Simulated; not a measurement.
The numbers below are computed, except where a source is named.
All-electron atom: Yb4+ in [Xe] 4f11.5 5d0.5 (fractional occupations, a model configuration). Level of theory: scalar-relativistic Kohn-Sham, BLYP, spin-polarised, spherical densities, point nucleus; open shells are filled with parallel spins first (spin-orbit coupling, left out, can overturn this in heavy ions) (a radial shooting solver on a logarithmic mesh with Libxc functionals).

Normalised radial functions P(r) = r R(r), r in bohr:

```
   r/bohr * 5s up, o 5p down, + 5d down (the largest magnitude, 1.11, reaches the edge; | marks zero, & curves that meet)
0.0008291                             &*
 0.001106                             &*
 0.001475                             & *
 0.001967                             & *
 0.002603                             &  *
 0.003472                             &  *
  0.00463                             &   *
 0.006176                             +o  *
 0.008237                             +o  *
  0.01099                             + o *
  0.01465                             +  &
  0.01954                             + * o
  0.02586                            *|+   o
  0.03449                         *   |+    o
    0.046                       *     | +   o
  0.06135                      *      |  +o
  0.08183                          *  |o   +
   0.1091                        o    |   * +
   0.1456                     o       |     +  *
   0.1942                      o      |  +    *
   0.2569                           & |o
   0.3426                *    +       |          o
    0.457                 *  +        |           o
   0.6095                         +   |o  *
   0.8129              o              |     +              *
    1.084     o                       |              +           *
    1.446       o                     |                   &
    1.929                o            |        *        +
    2.552                        o    |  *        +
    3.404                            o*     +
     4.54                             & +
    6.055                             &
```

5s up: eigenvalue -106.26 eV, 4 radial nodes at r = 0.0236, 0.0939, 0.244, 0.575 bohr, <r> = 1.15 bohr, 90 % of the charge inside 1.65 bohr. 5p down: eigenvalue -74.700 eV, 3 radial nodes at r = 0.0847, 0.247, 0.617 bohr, <r> = 1.33 bohr, 90 % of the charge inside 1.94 bohr. 5d down (empty): eigenvalue -39.206 eV, 2 radial nodes at r = 0.228, 0.686 bohr, <r> = 1.83 bohr, 90 % of the charge inside 2.74 bohr.

Timing: the calculation behind this needed 0.28 s of wall time on one thread (processor not recorded).
